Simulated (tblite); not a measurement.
Compound: C₇H₁₅P.
Structure used (GFN2-xTB), in Å, numbered top down from 1:
```xyz
23
C7H15P angstrom
C      3.4981    0.6163    0.4633
C      2.2853   -0.2054    0.8826
C      1.3222   -0.4211   -0.2806
P     -0.1639   -1.4136    0.2576
C     -1.2891   -1.0184   -1.1936
C     -1.7925    0.2807   -0.5398
C     -3.2949    0.4962   -0.6145
C     -1.2461   -0.0047    0.8700
H      4.0421    0.1150   -0.3345
H      3.1904    1.5961    0.1028
H      4.1738    0.7567    1.3038
H      2.6123   -1.1763    1.2620
H      1.7652    0.3049    1.6975
H      1.0083    0.5376   -0.7007
H      1.8219   -0.9927   -1.0686
H     -2.0798   -1.7652   -1.2759
H     -0.8022   -0.9140   -2.1626
H     -1.2932    1.1494   -0.9767
H     -3.5795    1.3878   -0.0586
H     -3.8226   -0.3568   -0.1921
H     -3.6101    0.6192   -1.6490
H     -2.0199   -0.3839    1.5386
H     -0.7307    0.8194    1.3620
```

All values are computed: GFN2-xTB (tblite) harmonic vibrations without scaling, gas phase. The method is semi-empirical: single wavenumbers can be off by several per cent or more. One conformer, not necessarily the lowest.

Harmonic wavenumbers (cm⁻¹): 54.2, 77.2, 87.2, 130.7, 218.2, 223.1, 243.5, 256.8, 334.3, 351.8, 423.8, 519.9, 706.1, 714.0, 743.9, 754.8, 772.3, 835.3, 876.3, 887.6, 946.3, 958.6, 980.4, 998.4, 1019.0, 1080.9, 1108.1, 1114.7, 1137.9, 1175.7, 1177.5, 1203.8, 1214.9, 1219.4, 1270.6, 1274.6, 1325.5, 1339.9, 1410.0, 1415.5, 1437.9, 1446.7, 1450.2, 1495.1, 1498.0, 1502.2, 1503.7, 1506.3, 2937.3, 2944.0, 2950.0, 2959.4, 2974.0, 2977.8, 2980.1, 2983.9, 2986.1, 3023.1, 3025.0, 3025.7, 3030.3, 3031.3, 3037.2.

A = 3691, B = 815.0, C = 775.4 MHz; mass 130.091 u (most abundant isotopes); point group C1, symmetry number 1.

Task: Zero-point energy?

Result: ½Σν̃ = 44644 cm⁻¹ = 127.64 kcal/mol.

Task: Give the ideal-gas entropy at 500 K and 1 bar in the rigid-rotor, harmonic-oscillator model (classical rotation).

Result: Translation 43.10, rotation 30.85, vibration 51.58: S = 125.5 cal/(mol K).

Task: And Cp and H(500 K) − H(0)?

Result: Cp = 62.61 cal/(mol K), of which vibrations give 54.66 (their classical limit is 63 R = 125.2); H(500 K) − H(0) = 17.46 kcal/mol without the zero-point energy, 13.49 from vibrations.

Task: What must be added to the electronic energy to get the Gibbs energy at 500 K and 1 bar?

Result: ZPE + [H(500 K) − H(0)] − T·S = 127.64 + 17.46 − 62.76 = 82.34 kcal/mol.

Task: How do the functions run with temperature in this model?

Result: 
| T (K) | S (cal/(mol K)) | Cp (cal/(mol K)) | H − H(0) (kcal/mol) | G − H(0) (kcal/mol) | ln q(vib) |
| --- | --- | --- | --- | --- | --- |
| 150 | 78.4 | 24.0 | 2.40 | -9.36 | 3.01 |
| 250 | 92.9 | 34.1 | 5.28 | -17.94 | 5.68 |
| 298.15 | 99.4 | 39.7 | 7.06 | -22.57 | 6.96 |
| 400 | 112.8 | 51.9 | 11.73 | -33.38 | 9.67 |
| 600 | 137.8 | 71.7 | 24.19 | -58.47 | 15.10 |
| 900 | 170.8 | 91.3 | 48.86 | -104.90 | 23.09 |

q(vib) and H(0) count from the zero-point level.

Task: Which modes carry the vibrational entropy at 500 K?

Result: 54.2 cm⁻¹: 5.68; 77.2 cm⁻¹: 4.98; 87.2 cm⁻¹: 4.74; 130.7 cm⁻¹: 3.94; 218.2 cm⁻¹: 2.94; 223.1 cm⁻¹: 2.90 cal/(mol K); the other 57 give 26.39 together.

Hindered rotation and anharmonicity are outside this model. Other conformers, if any are populated, would add a mixing term that is left out. The structure is chiral; the term R ln 2 for an equal mix with its mirror image is left out.

Run time: the GFN2-xTB harmonic vibrations run behind this (23 atoms in its input) needed 0.98 s (wall time) on one thread of Arm Neoverse V1. The host was shared with other jobs, which can slow a run.
